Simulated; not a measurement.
Someone proposes this structure and relaxes it. C2H8Cl2Si2 (intended: SMILES CC[Si]([SiH3])(Cl)Cl), every atom displaced at random, sigma 0.10 A.

```xyz
14

C     -1.5104    -0.6041    -0.6213
C     -1.1794    -0.2518     0.6617
Si     0.5273     1.0651     0.4849
Si     1.9831    -0.0866    -0.3217
Cl     0.7815     1.8894     2.3849
Cl    -0.2056     2.5731    -0.8489
H     -0.8661    -1.5686    -1.0106
H     -1.9963    -0.0214    -1.2741
H     -2.3937    -1.3434    -0.5265
H     -0.6921    -1.0698     1.5285
H     -1.8685     0.4996     1.0907
H      1.7415    -0.5685    -1.7498
H      3.2892     0.7433    -0.4804
H      2.3895    -1.2564     0.6826
```
Charge 0, spin multiplicity 1.

Q: Does this structure survive relaxation with PBE0/def2-TZVP, restricted, and what comes out?

A: After 13 energy evaluations the energy has fallen by 3.69 eV and the intended bonds are there. Against the start: Newly counted as bonds: C2–H10 (1.29 → 1.10 Å). The end point (C1): minimum.

Final geometry:
```xyz
14

C     -1.6854    -0.7745    -0.5822
C     -1.1792    -0.1253     0.7026
Si     0.3294     0.9482     0.4811
Si     2.2436    -0.1052    -0.3626
Cl     0.8154     1.7588     2.3148
Cl    -0.1445     2.4997    -0.7959
H     -0.9308    -1.4242    -1.0331
H     -1.9595    -0.0233    -1.3260
H     -2.5689    -1.3868    -0.3881
H     -0.9218    -0.8833     1.4512
H     -1.9535     0.5029     1.1562
H      1.9731    -0.6497    -1.7200
H      3.3476     0.8850    -0.4364
H      2.6346    -1.2225     0.5385
```

Bonds are judged by distance (1.2 times the sum of covalent radii, 1.32 for bridging hydrogen, 1.5 where pieces are held stiffly; atoms across a flat four-ring of two O, N, S or halogen bridges, and doubly bridged s-block atoms, are not joined).

The first relaxation and Hessian took very roughly 27 core-minutes.
